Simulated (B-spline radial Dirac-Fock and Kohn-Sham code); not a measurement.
## The M5-N45N45 Auger spectrum of Bk⁴⁶⁺

System: the Bk⁴⁶⁺ ion in the configuration 1s2 2s2 2p6 3s2 3p6 3d10 4s2 4p6 4d10 4f5.

The computed values come from a radial finite-basis atomic code: Dirac-Fock (average of configuration) total-energy differences with a finite nucleus, the Breit interaction including its frequency dependence, and self-energy and vacuum-polarisation corrections. The two-hole levels come from diagonalising the Coulomb interaction among the jj configurations; intensities are independent-particle Coulomb rates. Kinetic energies are from the vacuum level. No correlation. Open outer shells are spectators and are not coupled to the holes.

```
kinetic energy (eV)  J  leading jj holes (weight)  leading LS term (weight)
              528.5  0                N4N4 (1.00)                ³P0 (0.53)
              542.4  2                N4N4 (1.00)                ³F2 (0.63)
              604.5  4                N4N5 (1.00)                ¹G4 (0.84)
              605.4  1                N4N5 (1.00)                ³P1 (1.00)
              607.8  2                N4N5 (1.00)                ³P2 (0.51)
              613.3  3                N4N5 (1.00)                ³F3 (1.00)
              663.0  0                N5N5 (1.00)                ¹S0 (0.53)
              674.7  2                N5N5 (1.00)                ¹D2 (0.49)
              679.6  4                N5N5 (1.00)                ³F4 (0.84)
```

The intensity is shared as follows: 679.6 eV 26.9 %, 604.5 eV 21.2 %, 674.7 eV 19.1 %, 613.3 eV 10.3 %, 607.8 eV 9.9 %, 605.4 eV 6.4 %, 663.0 eV 5.7 %, 542.4 eV 0.5 %, 528.5 eV 0.2 %.

The strongest line, by its leading LS label ³F4, lies at 679.6 eV. The mean weight of the leading component is 1.00 in jj and 0.71 in LS coupling, so jj labels describe these levels better.
